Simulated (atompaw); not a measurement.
## Cutoff test, Tm, PAW (atompaw)

Tm (Z = 69), PAW, made with atompaw 4.2.0.5 (PBE, non-relativistic). Core [Kr] 4d10 4f12, reference 5s2 5p6 5d1 6s1.5 6p0 (charge +0.5). Waves: 5s (bound): rc 1.70 bohr; 6s (bound): rc 2.00 bohr; 5p (bound): rc 1.75 bohr; 6p (bound, empty): rc 2.80 bohr; 5d (bound): rc 3.00 bohr; 5d channel at 1.05 Ry: rc 3.00 bohr. Local part: troulliermartins scheme with l = 3 at 0.5 Ry, radius 2.10 bohr. Core correction: smooth core density matched at 1.85 bohr. Augmentation charge: besselshape compensation charge, radius 2.65 bohr; PAW radius 3.00 bohr; waves and projectors: custom polynom2 7 10 vanderbiltortho.

The pseudo-atom Hamiltonian at the reference potential is diagonalised in spherical Bessel functions j_l(qr) that vanish at 20 bohr, with q² up to the cutoff. All-electron valence levels (Ry): 5s -3.8071, 6s -0.4758, 5p -2.3609, 6p -0.2644, 5d -0.4166.

Problem. How do the lowest levels (Ry) of each channel move with the cutoff, and are there ghosts?

Solution.

```json
{"cutoff (Ry)": "8", "s #1": "-3.7876", "s #2": "-0.4702", "s #3": "-0.0964", "p #1": "-1.6851", "p #2": "-0.2623", "d #1": "-0.3990", "f #1": "0.0153", "Σ f·Δε (mRy)": "4119.6"}
{"cutoff (Ry)": "12", "s #1": "-3.8064", "s #2": "-0.4754", "s #3": "-0.0976", "p #1": "-2.2975", "p #2": "-0.2641", "d #1": "-0.4133", "f #1": "0.0153", "Σ f·Δε (mRy)": "385.5"}
{"cutoff (Ry)": "18", "s #1": "-3.8070", "s #2": "-0.4758", "s #3": "-0.0977", "p #1": "-2.3593", "p #2": "-0.2642", "d #1": "-0.4147", "f #1": "0.0153", "Σ f·Δε (mRy)": "11.4"}
{"cutoff (Ry)": "25", "s #1": "-3.8071", "s #2": "-0.4758", "s #3": "-0.0978", "p #1": "-2.3608", "p #2": "-0.2643", "d #1": "-0.4159", "f #1": "0.0153", "Σ f·Δε (mRy)": "1.1"}
{"cutoff (Ry)": "35", "s #1": "-5.8644", "s #2": "-3.8070", "s #3": "-0.4758", "p #1": "-2.3608", "p #2": "-0.2644", "d #1": "-0.4164", "f #1": "0.0153", "Σ f·Δε (mRy)": "0.6"}
{"cutoff (Ry)": "45", "s #1": "-7.7538", "s #2": "-3.8070", "s #3": "-0.4758", "p #1": "-2.3608", "p #2": "-0.2644", "d #1": "-0.4165", "f #1": "0.0153", "Σ f·Δε (mRy)": "0.3"}
{"cutoff (Ry)": "400", "s #1": "-8.4268", "s #2": "-3.8070", "s #3": "-0.4758", "p #1": "-2.3609", "p #2": "-0.2644", "d #1": "-0.4166", "f #1": "0.0153", "Σ f·Δε (mRy)": "0.0"}
```

Result: ghost state, extra bound levels that the all-electron valence spectrum of the same l lacks: s at -114.7 eV (a true bound ghost makes a file unfit for plane-wave use); 10 mRy is reached at 21 Ry and 1 mRy at 35 Ry.

The atompaw run behind this took 0.92 s of wall time on one thread (processor not recorded).
